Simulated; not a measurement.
(1) Predict a relaxed structure of SiC₃ (the lowest singlet isomer of a short search), charge 0, singlet, at PBE-D4/def2-TZVP.

Answers

(1) 
```xyz
4

Si   -0.958    1.251    0.147
C    -0.160   -0.344    0.649
C     0.299    0.162   -0.671
C     0.819   -1.069   -0.125
```
Point group C2v (tolerance 0.1 Å). This is one stationary point.

The structure comes from a short search, and lower isomers may exist.

The PBE-D4/def2-TZVP relaxation behind this (4 atoms in its input) took 2 s on 4 threads of Arm Neoverse V2. The host was shared, and the program was a development build.
